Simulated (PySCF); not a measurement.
C$_{3}$H$_{7}$O, charge +1, singlet, at a GFN2-xTB geometry of the parent state (a state made from the parent by changing its charge); HF/STO-3G (PySCF).

The PySCF input:
```python
from pyscf import gto, scf

mol = gto.Mole()
mol.atom = '''
    C    -1.892236   -0.248061    0.135975
    C    -0.542414    0.341782    0.244124
    C     0.629470   -0.258106   -0.428940
    O     1.865415    0.254680    0.015637
    H    -1.840306   -1.279455   -0.206796
    H    -2.410016   -0.217702    1.097006
    H    -2.517989    0.310569   -0.570488
    H    -0.425745    1.310688    0.699193
    H     0.606466   -1.358356   -0.316190
    H     0.620820   -0.056391   -1.513885
    H     1.874534    0.239525    0.979100
'''
mol.basis = 'sto-3g'
mol.charge = 1
mol.spin = 0
mol.verbose = 4
mol.build()

mf = scf.RHF(mol)
mf.kernel()
```

**Question.** Predict the main parts of the log of this PySCF run.

**Answer.** 
```
PySCF version 2.14.0

[INPUT] verbose = 4
[INPUT] num. atoms = 11
[INPUT] num. electrons = 32
[INPUT] charge = 1
[INPUT] spin (= nelec alpha-beta = 2S) = 0
[INPUT] symmetry False subgroup None
[INPUT] Mole.unit = angstrom
[INPUT] Symbol           X                Y                Z      unit          X                Y                Z       unit  Magmom
[INPUT]  1 C     -1.892236000000  -0.248061000000   0.135975000000 AA   -3.575807803042  -0.468767352186   0.256955509788 Bohr   0.0
[INPUT]  2 C     -0.542414000000   0.341782000000   0.244124000000 AA   -1.025013906130   0.645874374306   0.461327500433 Bohr   0.0
[INPUT]  3 C      0.629470000000  -0.258106000000  -0.428940000000 AA    1.189525903630  -0.487749651107  -0.810579123871 Bohr   0.0
[INPUT]  4 O      1.865415000000   0.254680000000   0.015637000000 AA    3.525123458656   0.481275449404   0.029549647410 Bohr   0.0
[INPUT]  5 H     -1.840306000000  -1.279455000000  -0.206796000000 AA   -3.477674325394  -2.417819538705  -0.390787803656 Bohr   0.0
[INPUT]  6 H     -2.410016000000  -0.217702000000   1.097006000000 AA   -4.554270195820  -0.411397156770   2.073040897005 Bohr   0.0
[INPUT]  7 H     -2.517989000000   0.310569000000  -0.570488000000 AA   -4.758309594667   0.586890352780  -1.078066077351 Bohr   0.0
[INPUT]  8 H     -0.425745000000   1.310688000000   0.699193000000 AA   -0.804541448903   2.476841354754   1.321283278213 Bohr   0.0
[INPUT]  9 H      0.606466000000  -1.358356000000  -0.316190000000 AA    1.146054643860  -2.566920819660  -0.597512503326 Bohr   0.0
[INPUT] 10 H      0.620820000000  -0.056391000000  -1.513885000000 AA    1.173179772652  -0.106563545890  -2.860828034087 Bohr   0.0
[INPUT] 11 H      1.874534000000   0.239525000000   0.979100000000 AA    3.542355871185   0.452636649986   1.850230848562 Bohr   0.0

nuclear repulsion = 122.353883439072
number of shells = 19
number of NR pGTOs = 81
number of NR cGTOs = 27
basis = sto-3g
ecp = {}

******** <class 'pyscf.scf.hf.RHF'> ********
method = RHF
initial guess = minao
damping factor = 0
level_shift factor = 0
DIIS = <class 'pyscf.scf.diis.CDIIS'>
diis_start_cycle = 1
diis_space = 8
diis_damp = 0
SCF conv_tol = 1e-09
SCF conv_tol_grad = None
SCF max_cycles = 50
direct_scf = True
direct_scf_tol = 1e-13
Set gradient conv threshold to 3.16228e-05
Initial guess from minao.
init E= -190.593308897766
  HOMO = -0.298261878292434  LUMO = 0.00156310660846459  gap/eV = 8.15865
cycle= 1 E= -189.703271344598  delta_E= 0.89  |g|= 0.588  |ddm|= 3.77
  HOMO = -0.460791052205679  LUMO = -0.27968818243842  gap/eV = 4.92806
cycle= 2 E= -189.819203127425  delta_E= -0.116  |g|= 0.173  |ddm|= 1.01
  HOMO = -0.580694953380589  LUMO = -0.166949287367334  gap/eV = 11.25859
cycle= 3 E= -189.83043547165  delta_E= -0.0112  |g|= 0.039  |ddm|= 0.274
  HOMO = -0.585390285477457  LUMO = -0.167648770951252  gap/eV = 11.36733
cycle= 4 E= -189.831472749823  delta_E= -0.00104  |g|= 0.00775  |ddm|= 0.0953
  HOMO = -0.584913078882547  LUMO = -0.166157309731199  gap/eV = 11.39492
cycle= 5 E= -189.831540494727  delta_E= -6.77e-05  |g|= 0.00322  |ddm|= 0.022
  HOMO = -0.585506965857227  LUMO = -0.166084588124749  gap/eV = 11.41306
cycle= 6 E= -189.831554329161  delta_E= -1.38e-05  |g|= 0.000675  |ddm|= 0.0138
  HOMO = -0.585512993864211  LUMO = -0.165988071179715  gap/eV = 11.41585
cycle= 7 E= -189.831555068243  delta_E= -7.39e-07  |g|= 0.000254  |ddm|= 0.00291
  HOMO = -0.585466867210467  LUMO = -0.166016777873486  gap/eV = 11.41382
cycle= 8 E= -189.831555186287  delta_E= -1.18e-07  |g|= 8.97e-05  |ddm|= 0.0013
  HOMO = -0.585467383590552  LUMO = -0.16601257582267  gap/eV = 11.41395
cycle= 9 E= -189.831555198934  delta_E= -1.26e-08  |g|= 3.31e-05  |ddm|= 0.000346
  HOMO = -0.585466558979116  LUMO = -0.166015998099202  gap/eV = 11.41383
cycle= 10 E= -189.831555200785  delta_E= -1.85e-09  |g|= 9.13e-06  |ddm|= 0.000148
  HOMO = -0.585466817819157  LUMO = -0.166014419830006  gap/eV = 11.41388
cycle= 11 E= -189.831555200912  delta_E= -1.26e-10  |g|= 2.53e-06  |ddm|= 3.84e-05
  HOMO = -0.585466357720388  LUMO = -0.166015122434005  gap/eV = 11.41385
Extra cycle  E= -189.831555200918  delta_E= -5.97e-12  |g|= 1.34e-06  |ddm|= 5.32e-06
converged SCF energy = -189.831555200918
```
